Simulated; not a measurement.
The numbers below are computed, except where a source is named.
Th I, 90 electrons, occupied as [Rn] 6d2 7s2. Level of theory: non-relativistic Kohn-Sham, PBEsol, spin-unpolarised, spherical densities, point nucleus; relativity is left out, which matters for an element this heavy (a radial shooting solver on a logarithmic mesh with Libxc functionals).

X-ray form factor f0, the Fourier transform of the density (f0(0) = 90):

| sin(theta)/lambda (1/angstrom) | f0 (electrons) |
|---|---|
| 0.05 | 87.997 |
| 0.1 | 83.641 |
| 0.15 | 78.958 |
| 0.2 | 74.475 |
| 0.25 | 70.252 |
| 0.3 | 66.357 |
| 0.4 | 59.571 |
| 0.5 | 53.743 |
| 0.6 | 48.553 |
| 0.8 | 40.010 |
| 1 | 33.663 |
| 1.25 | 27.512 |
| 1.5 | 22.554 |
| 2 | 16.157 |

The calculation behind this needed 0.18 s of wall time on one thread (processor not recorded).
